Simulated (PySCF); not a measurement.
Sn(NMe2)2, SMILES C[N](C)[Sn][N](C)C at its GFN2-xTB optimised geometry (Å):

```
19

Sn    -0.6628    -0.8992     0.0000
N      1.4094    -0.8992     0.0000
C      2.0958    -2.1135     0.3882
C      2.3622     0.1340    -0.3247
H      2.7639    -2.4560    -0.4091
H      2.6978    -1.9527     1.2891
H      1.3716    -2.9029     0.5975
H      2.9185     0.4621     0.5613
H      3.0886    -0.2365    -1.0565
H      1.8451     0.9862    -0.7557
N     -1.1534     1.1144     0.0000
C     -2.4945     1.4936    -0.3928
C     -0.3768     2.2848     0.3280
H     -2.9889     2.0603     0.4033
H     -2.4775     2.1178    -1.2928
H     -3.0886     0.6031    -0.6057
H     -0.1859     2.9029    -0.5572
H     -0.9122     2.9029     1.0573
H      0.5717     1.9845     0.7634
```

Method: B3LYP/def2-SVP, def2 effective core potentials past Kr in PySCF. The core electrons that the potentials of Sn replace are not part of the density. Cells within 0.4 Å of a nucleus heavier than hydrogen are left out (blank, or x).

Map of the electron localisation function on the plane z = 0.0 Å:

```
|00000000000000000000000000000|
|00000000000000000000000000000|
|00000000000000000000000000000|
|00000000000000000000000000000|
|00000000000001210000000000000|
|00000000000025751000000000000|
|00001331000268961000000000000|
|00005887300368962000000000000|
|0001799971034x565200000000000|
|00015999743683477100000000000|
|00001686277597453004201000000|
|00001465386xx6100067445410000|
|00015898466x77100167788620000|
|00028998216874100044289610000|
|00017983001111113465x67300000|
|00001210022477228789644100000|
|000000003427xx528xx7411000000|
|000000038636xx428xx7300000000|
|00000017985244214688542000000|
|00000027998543300352588400000|
|00000015999986200563899820000|
|00000002699996006986899830000|
|00000000257861008995588620000|
|00000000002210008982123200000|
|00000000000000004750000000000|
|00000000000000000100000000000|
|00000000000000000000000000000|
|00000000000000000000000000000|
|00000000000000000000000000000|
```
Scale: ten equal steps from 0.000 (start of '0') to 0.979 (end of '9'), in the order '0123456789'; x runs from -5.50 to 5.50, y from -5.50 (bottom) to 5.50 (top).
